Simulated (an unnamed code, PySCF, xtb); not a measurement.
Energy difference R1 → P1, each structure at its B3LYP-D3(BJ)/def2-TZVP stationary point, reached from a drawn start; harmonic modes at that level show minima.
R1, ClH7OSn2 (SMILES Cl.[SnH3][O][SnH3]) (charge 0, multiplicity 1):
```xyz
11

O      0.10569    -0.16392    -0.21110
Sn    -1.76169    -0.47991     0.41367
H     -1.81557    -2.11440     0.89101
H     -2.76151    -0.11673    -0.91732
H     -1.98352     0.60141     1.72287
Sn     1.52198     1.10115     0.39018
H      0.87068     2.67185     0.20870
H      2.82860     0.77466    -0.64816
H      1.83244     0.72816     2.02980
H      0.46404    -1.08771    -1.41947
Cl     0.69867    -1.91476    -2.46018
```
P1, ClH7OSn2 (SMILES [Cl][SnH3].[OH][SnH3]) (charge 0, multiplicity 1):
```xyz
11

Sn    -0.9495    -1.6296     1.0423
H     -1.2153    -3.2483     1.5546
H     -1.7015    -1.3608    -0.4571
H     -1.3125    -0.5638     2.3171
Cl     1.4027    -1.6312     0.6964
Sn     0.9054     1.3593    -1.2958
H      0.4818     2.8379    -2.0540
H      0.6303     0.0180    -2.3010
H      2.4631     1.4437    -0.6064
O     -0.4378     1.1072     0.1700
H     -0.2668     1.6676     0.9339
```

```csv
level,reaction energy (eV)
GFN2-xTB,-1.025
HF/def2-SVPD,-0.755
PBE-D3(BJ)/def2-TZVPPD,-0.517
PBE-D4/def2-TZVPPD,-0.517
BLYP/def2-TZVPPD,-0.458
revPBE/def2-TZVPPD,-0.505
r2SCAN/def2-TZVPPD,-0.545
BHLYP/def2-TZVPPD,-0.612
BHLYP-D3(BJ)/def2-TZVPPD,-0.643
wB97M-V/def2-TZVPPD,-0.651
B2PLYP-D4/def2-TZVPPD,-0.515
"MP2/CBS(def2-TZVPPD, def2-QZVPPD)",-0.536
SCS-MP2/def2-TZVPPD,-0.515
"MP2/CBS(def2-TZVPPD, def2-QZVPPD) + ΔCCSD(T)/def2-TZVPPD",-0.594
```

P less R. No zero-point or thermal terms; no spin–orbit coupling. One arrangement of each flexible species, with no search for the lowest. No counterpoise correction.

Frozen-core correlation throughout. In cc and def2 sets filled d and f shells under p-block atoms count as core. CBS(a, b) extrapolates the correlation energy as X⁻³ and adds the Hartree–Fock energy of set b.

The values were computed with the unnamed code (Gaussian orbitals); PySCF for the D3/D4 terms; xtb for the GFN methods. No computed number here is a measurement. Elements past Kr take the def2 small-core potentials, without spin–orbit coupling.

The unnamed code is a quantum-chemistry and plane-wave program.
